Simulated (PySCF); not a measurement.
An unknown is described by computed data only.

Formula: C5H5ClN; charge +1.

- Triplet: lowest triplet excitation (Tamm–Dancoff): 3.64 eV [TDA wB97X-D/def2-SVPD]
- NMR, other nuclei: isotropic shieldings of nuclei other than C and H, by class: 54 (1 N), 649 (1 Cl) ppm [GIAO PBE0/pcSseg-1]
- UV, strongest line: among the 8 lowest singlet transitions: S4 at 6.58 eV (188 nm, f = 0.350) [TDDFT wB97X-D/def2-SVPD]
- Rotational structure: rotational constants A, B, C: 5.721, 1.580, 1.238 GHz [GFN2-xTB]
- Polarisability: 71.1 au [wB97X-D/def2-SVPD]
- 13C NMR: chemical shifts (computed TMS as zero) by class: 161.3 (1 C), 157.2 (1 C), 147.5 (1 C), 143.9 (1 C), 137.7 (1 C) ppm [GIAO PBE0/pcSseg-1]
- UV, first state: lowest singlet excitation: 4.91 eV (252 nm, f = 0.081) [TDDFT wB97X-D/def2-SVPD]

The electronic properties come from PySCF, for the isolated species, density fitting. Levels stand in brackets. Isolated species at its GFN2-xTB geometry, gas phase. Each NMR value is the plain mean over a class of atoms that symmetry, rotation or inversion makes alike.

**Question.** Propose a structure and show how it fits.

**Answer.** Numbering: `[Cl:1][c:2]1[cH:3][cH:4][cH:5][nH+:6][cH:7]1`. 5 carbons fall into 5 classes; from least to most shielded: aromatic CH carbon [C3] (161.3 ppm), aromatic C–Cl carbon [C2] (157.2 ppm), aromatic CH next to a ring nitrogen [C7] (147.5 ppm), aromatic CH next to a ring nitrogen [C5] (143.9 ppm), aromatic CH carbon [C4] (137.7 ppm). The other shieldings belong to: 54 ppm, pyridinium-type nitrogen [N6]; 649 ppm, aryl chlorine [Cl1]. S1 is mainly HOMO→LUMO (weight 0.91); the largest Löwdin shares of the orbital it empties are 0.42 on the aryl chlorine, 0.16 on the aromatic C–Cl carbon, 0.14 on an aromatic CH next to a ring nitrogen and 0.12 on an aromatic CH next to a ring nitrogen, of the orbital it fills 0.24 on an aromatic CH carbon, 0.20 on the pyridinium-type nitrogen and 0.15 on each of 2 atoms of one kind (aromatic CH next to a ring nitrogen). The optimised geometry has point group Cs and is an asymmetric top. Structure: `Clc1ccc[nH+]c1`. Computed isomers that give other values at the same levels: `Clc1cc[nH+]cc1` (13C chemical shifts (computed TMS as zero) by class: 180.9 (1 C), 146.2 (2 C), 139.2 (2 C) ppm). The assignments are read from this structure; whether some other isomer fits the data as well wasn't checked.

Wall times with 12 atoms in the input: PBE0/pcSseg-1 NMR shielding (2 runs), 14 to 24 s each; TDDFT wB97X-D/def2-SVPD, 42 s. They ran on one thread (processor not recorded). The times give a sense of scale, and aren't a controlled comparison.
